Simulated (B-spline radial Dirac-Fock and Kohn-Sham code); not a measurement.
## Form factor and incoherent scattering function of Mt⁹⁶⁺

System: the Mt⁹⁶⁺ ion, [Ne] 3s2 3p1 (predicted ground configuration).

Input file task.json (cfg lists n, l and occupation; rrms is the nuclear radius in fm):

```json
{"items": [{
  "Z": 109,
  "q": 96,
  "cfg": [[1, 0, 2], [2, 0, 2], [2, 1, 6], [3, 0, 2], [3, 1, 1]],
  "A": 277,
  "rrms": 6.0196,
  "do": ["scatter"],
  "s": [0.0, 0.05, 0.1, 0.15, 0.2, 0.25, 0.3, 0.35, 0.4, 0.45, 0.5, 0.6, 0.7, 0.8, 0.9, 1.0, 1.1, 1.2, 1.4, 1.6, 1.8, 2.0, 2.5, 3.0, 3.5, 4.0, 5.0, 6.0],
  "pz": [0, 0.1, 0.2, 0.3, 0.4, 0.5, 0.6, 0.8, 1.0, 1.2, 1.4, 1.6, 1.8, 2.0, 2.5, 3.0, 4.0, 5.0, 7.0, 10.0, 15.0, 20.0, 30.0, 40.0, 60.0, 100.0],
  "hv_scatter": [5000, 10000, 30000, 50000, 100000, 200000, 500000, 1000000]
}]}
```

Run with: `python xray_run.py task.json out`

Calculated with a radial B-spline solver, using Dirac-Fock densities. f₀ is the Fourier transform of the spherical electron density, S the Waller-Hartree incoherent function, and s = sin θ/λ.

| s (Å⁻¹) | f₀ | S |
| --- | --- | --- |
| 0 | 13.000 | 0.000 |
| 0.05 | 12.999 | 0.002 |
| 0.1 | 12.996 | 0.006 |
| 0.15 | 12.990 | 0.014 |
| 0.2 | 12.983 | 0.025 |
| 0.25 | 12.974 | 0.038 |
| 0.3 | 12.962 | 0.055 |
| 0.35 | 12.948 | 0.075 |
| 0.4 | 12.933 | 0.097 |
| 0.45 | 12.915 | 0.123 |
| 0.5 | 12.895 | 0.151 |
| 0.6 | 12.850 | 0.216 |
| 0.7 | 12.796 | 0.292 |
| 0.8 | 12.735 | 0.378 |
| 0.9 | 12.667 | 0.473 |
| 1 | 12.591 | 0.577 |
| 1.1 | 12.509 | 0.689 |
| 1.2 | 12.420 | 0.808 |
| 1.4 | 12.224 | 1.066 |
| 1.6 | 12.006 | 1.345 |
| 1.8 | 11.770 | 1.637 |
| 2 | 11.517 | 1.937 |
| 2.5 | 10.839 | 2.691 |
| 3 | 10.128 | 3.406 |
| 3.5 | 9.424 | 4.052 |
| 4 | 8.755 | 4.627 |
| 5 | 7.579 | 5.606 |
| 6 | 6.623 | 6.444 |

f₀ starts at the number of electrons, 13. The sum of ⟨r²⟩ over the electrons is 0.05737 bohr².
